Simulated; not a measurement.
`CB(N)C=[Se]` + H₂ → `CBC=[Se]` + NH₃  (hydrogenolysis of a B–N bond)

Program: an electronic-structure code. Geometries: PBE0-D4/def2-TZVP. ΔE: electronic, gas phase. CCSD(T)/CBS adds triple-zeta CCSD(T) − MP2 to the extrapolated MP2 energy (def2 sets, frozen cores). This one scheme is used for every species. DFT in def2-TZVPP. B3LYP here is the variant with VWN-RPA as its local correlation; programs differ in this. For Se outer-core shells are correlated without core-valence functions, which leaves a few kJ/mol of doubt a bond. Scalar relativity is left out up to krypton. One conformer a species, not always the lowest.

Problem. Is it downhill or uphill in electronic energy at CCSD(T)/CBS, and by how much? (An estimate is asked.)

Solution. The calculation gave: Uphill: ΔE = +110.5 kJ/mol.

Problem. What do these levels give: PBE-D4, B3LYP-D4, ωB97X-V, B2PLYP, PBE, r2SCAN, B3LYP, CCSD/def2-TZVPP, CCSD(T)/def2-TZVPP, MP2/def2-QZVPP, HF/CBS(def2), CCSD/CBS(def2)? (Estimate.)

Solution. The program gave: PBE-D4 104.6, B3LYP-D4 110.9, ωB97X-V 111.1, B2PLYP 107.7, PBE 99.8, r2SCAN 104.9, B3LYP 103.3, CCSD/def2-TZVPP 109.6, CCSD(T)/def2-TZVPP 111.4, MP2/def2-QZVPP 115.9, HF/CBS(def2) 99.0, CCSD/CBS(def2) 108.6 kJ/mol.

Largest T1 diagnostic among the species: 0.018.

In def2-TZVPP, CCSD(T) changes the Hartree–Fock value by +12.0 kJ/mol (the triples alone add +1.8 kJ/mol) and MP2 changes it by +17.2 kJ/mol. The D4 term adds +7.6 kJ/mol with B3LYP and +4.3 kJ/mol with PBE0; it sums over pairs of atoms, weighted by their polarisabilities, and B3LYP, whose exchange is more repulsive, gets the larger term.

Wall times of runs on species here (2 to 11 atoms): PBE0-D4/def2-TZVPP single point (4 runs), 0.05 to 4.2 s each on 2 to 4 threads; CCSD(T)/def2-QZVPP single point (2 runs), 0.15 to 10 s each on 2 threads; PBE0-D4/def2-TZVP vibrational analysis (3 runs), 0.15 s to 3.2 min each on 2 threads; CCSD(T)/def2-TZVPP single point (4 runs), 0.1 s to 4.1 min each on 2 to 4 threads. They ran on various AMD EPYC and Arm Neoverse processors (where recorded). Some hosts were shared, and the program was a development build.
